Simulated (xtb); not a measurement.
F3Y, singlet, at a GFN2-xTB geometry (such geometries of metal compounds can be far from the true shape), atoms displaced at random by about 0.06 Å a coordinate; GFN2-xTB run with xtb.

Starting point, a job that works:

Input for xtb:
```
$ xtb mol.xyz --gfn 2 --chrg 0 --uhf 0 --ohess --json

# file mol.xyz
4

Y      0.07391161    -0.15416036    -0.33039226
F     -1.49556430    -0.64467492     0.61344356
F     -0.05309178     1.76232005    -0.18127055
F      1.30935384    -0.49420892     1.04927340
```

It converges to -15.60215 Eh.

Edit:
```diff
-$ xtb mol.xyz --gfn 2 --chrg 0 --uhf 0 --ohess --json
+$ xtb mol.xyz --gfn 3 --chrg 0 --uhf 0 --ohess --json
```

Q: What does the program do after this edit?

A: --gfn 3 names no method. The program accepts it and gives the same energy as the correct input, -15.60215 Eh, so here the slip does no harm.

Edit:
```diff
-$ xtb mol.xyz --gfn 2 --chrg 0 --uhf 0 --ohess --json
+$ xtb mol.xyz --gfn 2 --chrg 0 --uhf 0 --ohess --optimise --json
```

Q: What does the program do after this edit?

A: An option is misspelt. The program ignores the option; the run is otherwise unchanged.

Edit:
```diff
-$ xtb mol.xyz --gfn 2 --chrg 0 --uhf 0 --ohess --json
+$ xtb mol.xyz --gfn 2 --chrg 0 --uhf 0 --ohess --iterations 3 --json
```

Q: What happens when this is run?

A: --iterations 3 is too few SCF cycles. The run doesn't converge: `-1- scf: Self consistent charge iterator did not converge`.
